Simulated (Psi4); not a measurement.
Cl₃In (SMILES [Cl][In]([Cl])[Cl]), singlet, at a GFN2-xTB geometry (such geometries of metal compounds can be far from the true shape) (all electrons, no relativity).

Psi4 was given this input:
```
memory 2 GB

molecule mol {
0 1
In   -0.000000   -0.000000    0.000000
Cl    2.244496   -0.203900   -0.440003
Cl   -0.903256   -1.011513    1.853081
Cl   -1.341240    1.215412   -1.413078
}

set {
  basis 3-21g
  reference rks
  scf_type pk
}

energy('pbe0')
print_variables()
```

Task: What does this run give for the nuclear repulsion energy, dipole moment?

Result: 
```
Quantity                        Value
------------------------  -----------
nuclear repulsion energy  691.2461 Eh
dipole moment                  0.00 D
```
